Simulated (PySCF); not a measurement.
HCl₃HfO, triplet, geometry from GFN2-xTB (such geometries of metal compounds can be far from the true shape) (the multiplicity is a formal guess) (core potentials on Hf).

PySCF was given this input:
```python
from pyscf import gto, scf

mol = gto.Mole()
mol.atom = '''
    Hf   -0.253917    0.023804   -0.007038
    Cl    2.053705   -0.284852   -0.145681
    Cl    0.784120    0.821689    1.986196
    Cl   -0.681395   -0.857582   -2.040981
    O    -1.963154    0.438220    0.503379
    H    -2.672031    0.233031   -0.112376
'''
mol.basis = 'def2-tzvpp'
mol.ecp = {'Hf': 'def2-tzvpp'}
mol.charge = 0
mol.spin = 2
mol.verbose = 3
mol.build()

mf = scf.UHF(mol)
mf = mf.density_fit(auxbasis='def2-universal-jkfit')
mf.kernel()
mf.analyze()
```

Q: Give the dipole moment at the level DF-HF/def2-TZVPP in PySCF.

A: 0.88 D

Q: Predict the nuclear repulsion energy from DF-HF/def2-TZVPP.

A: 379.3427 Eh

Q: Predict the number of basis functions from DF-HF/def2-TZVPP.

A: 227

Q: Predict the total energy from DF-HF/def2-TZVPP.

A: -1501.633706 Ha

These values belong to the state on which the SCF converged, which isn't shown to be the lowest.
